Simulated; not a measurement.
Someone proposes this structure and relaxes it. C2H10OSi2 (intended: SMILES O[SiH2]CC[SiH3]), every atom displaced at random, sigma 0.10 A.

```xyz
15

O     -3.2472    -0.6336     0.3647
Si    -1.7068     0.2799    -0.3741
C     -0.1887    -0.1602     0.6684
C      1.1179     0.4511     0.4312
Si     1.7938    -0.4455    -0.7378
H     -3.4264    -0.3222     0.9830
H     -1.2077    -0.3523    -1.5532
H     -1.7770     1.5077    -0.5831
H     -0.4994     0.2393     1.9896
H     -0.0163    -1.3504     1.0903
H      0.7842     1.5177     0.3098
H      1.4947     0.5735     1.3625
H      2.2805    -1.7199    -0.4527
H      1.3668    -0.1098    -2.3964
H      3.2317     0.5248    -1.1022
```
Charge 0, spin multiplicity 1.

### Question
Where does a relaxation with PBE0/def2-TZVP, restricted take it?

### Answer
After 18 energy evaluations the energy has fallen by 215.8 kcal/mol and the intended bonds are there. Against the start: Newly counted as bonds: C3–H9 (1.41 → 1.10 Å), Si5–H14 (1.75 → 1.49 Å), Si5–H15 (1.77 → 1.49 Å). The end point (C1): minimum.

Final geometry:
```xyz
15

O     -3.0902    -0.5534     0.2593
Si    -1.6597     0.0246    -0.3289
C     -0.2663    -0.1891     0.9090
C      1.0515     0.5120     0.5519
Si     1.9940    -0.2063    -0.9097
H     -3.4915    -0.0906     0.9952
H     -1.4204    -0.7466    -1.5721
H     -1.7678     1.4768    -0.6602
H     -0.6407     0.1934     1.8679
H     -0.1069    -1.2624     1.0629
H      0.8786     1.5751     0.3475
H      1.7367     0.4842     1.4071
H      2.2216    -1.6638    -0.7076
H      1.2480    -0.0240    -2.1840
H      3.3131     0.4702    -1.0381
```

Another start of this set ends 0.49 kcal/mol lower at this level (same bonds; that end against this one: another conformation, C–Si–O–H torsions 171° against 68°; C1). Bonds are judged by distance (1.2 times the sum of covalent radii, 1.32 for bridging hydrogen, 1.5 where pieces are held stiffly; atoms across a flat four-ring of two O, N, S or halogen bridges, and doubly bridged s-block atoms, are not joined).
